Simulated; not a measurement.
Two structures of C2H8MgO, closed shell, reached by relaxing down either side of one saddle point (PBE0-D4/def2-TZVP). Energies are electronic, without zero-point energy. Basis: def2-TZVPP and def2-QZVPP; cores frozen in the correlated methods. The outer core shell of Li, Na, Mg and K is correlated. The def2 sets are not built for correlating such inner shells, so the correlated values are less sure here. Extrapolation: Hartree–Fock as exp(−7.88 √X), correlation as X^−2.97. First:

| atom | x (Å) | y (Å) | z (Å) |
| --- | --- | --- | --- |
| Mg1 | -0.3856 | -1.5153 | -0.1805 |
| H2 | -1.1843 | -2.5002 | -1.3653 |
| C3 | 0.6248 | -1.0816 | 1.6134 |
| H4 | -0.9814 | 0.3291 | -2.0189 |
| O5 | -0.5443 | 0.3196 | -1.1631 |
| C6 | -0.0934 | 1.6176 | -0.7848 |
| H7 | 0.7730 | -1.9694 | 2.2383 |
| H8 | 0.0842 | -0.3566 | 2.2357 |
| H9 | 1.6231 | -0.6586 | 1.4416 |
| H10 | -0.9340 | 2.3091 | -0.6961 |
| H11 | 0.6315 | 2.0013 | -1.5058 |
| H12 | 0.3864 | 1.5050 | 0.1855 |

Second:

```json
{"atom": "Mg1", "x (Å)": "0.1511", "y (Å)": "-0.2372", "z (Å)": "0.5467"}
{"atom": "H2", "x (Å)": "-0.2839", "y (Å)": "-1.9653", "z (Å)": "-1.2427"}
{"atom": "C3", "x (Å)": "0.5765", "y (Å)": "-1.6932", "z (Å)": "1.9598"}
{"atom": "H4", "x (Å)": "-0.3980", "y (Å)": "-1.2973", "z (Å)": "-1.5697"}
{"atom": "O5", "x (Å)": "-0.1836", "y (Å)": "1.1217", "z (Å)": "-0.5428"}
{"atom": "C6", "x (Å)": "-0.4090", "y (Å)": "2.2508", "z (Å)": "-1.2940"}
{"atom": "H7", "x (Å)": "-0.2823", "y (Å)": "-2.3507", "z (Å)": "2.1307"}
{"atom": "H8", "x (Å)": "0.8502", "y (Å)": "-1.2629", "z (Å)": "2.9279"}
{"atom": "H9", "x (Å)": "1.4095", "y (Å)": "-2.3291", "z (Å)": "1.6428"}
{"atom": "H10", "x (Å)": "-1.4052", "y (Å)": "2.6783", "z (Å)": "-1.1043"}
{"atom": "H11", "x (Å)": "-0.3505", "y (Å)": "2.0426", "z (Å)": "-2.3734"}
{"atom": "H12", "x (Å)": "0.3251", "y (Å)": "3.0425", "z (Å)": "-1.0811"}
```

**Question.** Which bonds change from the first to the second?

**Answer.** CH₄Mg ([CH3][MgH]) + CH₄O ([CH3][OH]) → C₂H₆MgO ([CH3][O][Mg][CH3]) + H₂; bonds formed: H2–H4; dative contacts that become bonds: Mg1–O5; bonds broken: Mg1–H2, H4–O5.

**Question.** Give the saddle point's structure and its height above each. (An estimate is asked for; the value comes from the calculation.)

**Answer.** Computed: 37.8 kJ/mol above the first and 75.2 kJ/mol above the second (CCSD(T) at an estimated basis limit (MP2 extrapolated from triple and quadruple zeta, plus CCSD(T) − MP2 in triple zeta)).
```
12
angstrom
Mg -0.0190 -0.8933 0.2484
H -0.9249 -1.3306 -1.3739
C 0.7476 -1.6891 2.0076
H -0.7513 -0.2718 -1.3916
O -0.2948 0.6818 -0.8306
C -0.3542 1.9884 -1.3305
H 0.3760 -2.7023 2.1907
H 0.4805 -1.0855 2.8812
H 1.8411 -1.7490 1.9854
H -1.3919 2.3109 -1.4673
H 0.1649 2.0654 -2.2917
H 0.1262 2.6750 -0.6277
```

No T1 diagnostic of these runs exceeds 0.012.

Labels in which every atom is bracketed show which atoms are joined, not bond orders.

For scale, one of the runs: CCSD(T)/def2-TZVPP, 237 basis functions, launched by `dft run in.yaml --threads 4 --pin off --events-out ev --progress --plain --max-ram 9574MiB`. The run took 2 min on 4 CPU threads of an Arm Neoverse V2 (shared host), with 4.9 GiB of host memory at its peak.
